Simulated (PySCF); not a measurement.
Caution: the restricted solution is unstable towards spin-unrestricted or complex orbitals, so a lower solution exists and this singlet may not be the ground state.  The multiplicity was assumed; other spin states weren't computed. The geometry has C4h symmetry (within 0.05 Å) and had no frequency check at the DFT level, so a distortion to lower symmetry isn't ruled out.

Delta-SCF ions had no search for a lower state. 

# C8H12Cr2O8 with the pieces (SMILES) CC(=O)[O-] (charge 0, multiplicity 1)

The numbers are results of TPSSh-D3(BJ)/def2-SVP // r2SCAN-D4/def2-SVP run with PySCF, not measurements.

The HOMO is -5.24 eV and the dipole moment comes out as 0.00 D. The LUMO is -2.62 eV and the HOMO–LUMO gap comes out as 2.61 eV. The vertical ionisation energy (Delta-SCF) comes out as 7.29 eV, the total energy is -3002.3421 Ha and the cost is around 2.8 core-hours (rough).

```xyz
30

Cr     0.0001    -0.0008     0.8643
Cr     0.0004     0.0005    -0.8642
O      1.9537    -0.0295    -1.1030
O      1.9533    -0.0312     1.1037
C      2.5845    -0.0341     0.0004
C      4.0820    -0.0094     0.0006
H      4.4174     1.0405    -0.0012
H      4.4724    -0.4897     0.9067
H      4.4725    -0.4926    -0.9039
O      0.0304     1.9540    -1.1018
O      0.0300     1.9522     1.1050
C      0.0337     2.5841     0.0021
C      0.0083     4.0816     0.0033
H     -1.0417     4.4166     0.0038
H      0.4900     4.4715     0.9089
H      0.4897     4.4730    -0.9017
O     -1.9528     0.0311    -1.1037
O     -1.9532     0.0293     1.1030
C     -2.5840     0.0341    -0.0004
C     -4.0815     0.0099    -0.0009
H     -4.4174    -1.0397    -0.0078
H     -4.4721     0.4864     0.9071
H     -4.4714     0.4974    -0.9034
O     -0.0297    -1.9525    -1.1049
O     -0.0301    -1.9543     1.1018
C     -0.0338    -2.5844    -0.0020
C     -0.0093    -4.0819    -0.0030
H      1.0405    -4.4175     0.0039
H     -0.4968    -4.4728     0.8991
H     -0.4854    -4.4718    -0.9115
```
